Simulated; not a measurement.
Born–Oppenheimer molecular dynamics of FGe2H5 (8 atoms, charge 0, multiplicity 1). It starts from a relaxed structure.

Computed with an electronic-structure code, RKS PBE0/def2-SVP.

```json
{"ensemble": "NVT, Nosé–Hoover chain", "time step": "0.5 fs", "steps asked": "300", "set temperature": "300 K", "thermostat": "time constant 100 fs, chain length 3 (defaults)", "temperature schedule": "75 steps to 300 K, then 225 steps to 600 K", "seed": "821378"}
```

First frame:

```xyz
8
Properties=species:S:1:pos:R:3
Ge 0.026 0.067 0.008
Ge -0.003 0.000 2.431
H -1.438 -0.227 2.932
H 0.903 -1.137 2.931
H 0.519 1.341 2.981
H 1.441 0.184 -0.591
H -0.906 1.139 -0.589
F -0.601 -1.473 -0.543
```

(1) What does the run give?

(2) What happens to the structure?

(3) How do temperature and energy run in time?

## Answers

(1) All steps were run.

* steps done: 300
* time covered: 150 fs
* mean temperature over the second half: 224 K
* spread of the potential energy over the second half: 6.0 meV per atom
* mean potential energy of the second half above the start: 17.6 meV per atom

The conserved energy stayed within 0.069 meV per atom of its start (net change 0.042 meV per atom), so the integration is sound. The schedule's set-point averaged 500 K over the second half and the system 224 K, so it lags behind the ramp. A run of 0.15 ps of so small a system gives no equilibrium averages.

(2) The same pairs are bonded in the first frame and the last. Pairs count as bonded within 1.25 times the sum of covalent radii (0.12 Å more for H–H). This is one draw of velocities; another would differ in detail.

(3) 
```csv
time (fs),T (K),potential energy less start (eV),conserved less start (meV/atom)
0,300,0.000,0.00
5,216,0.065,0.03
10,140,0.124,0.03
15,156,0.112,0.01
20,187,0.089,0.03
25,221,0.064,0.02
30,183,0.096,0.01
35,101,0.161,0.04
40,124,0.144,0.02
45,151,0.124,0.02
50,152,0.127,0.04
55,159,0.125,0.01
60,85,0.184,0.03
65,40,0.221,0.05
70,127,0.156,0.01
75,165,0.130,0.03
80,137,0.159,0.04
85,94,0.196,0.02
90,75,0.214,0.05
95,174,0.142,0.03
100,264,0.082,0.01
105,209,0.136,0.05
110,182,0.166,0.04
115,194,0.164,0.03
120,235,0.141,0.06
125,357,0.059,0.02
130,359,0.070,0.03
135,243,0.171,0.06
140,224,0.193,0.03
145,301,0.141,0.04
150,406,0.070,0.04
```

The run took 14 min on 2 threads of Arm Neoverse V1, with other jobs on the host, peak memory 0.24 GiB.
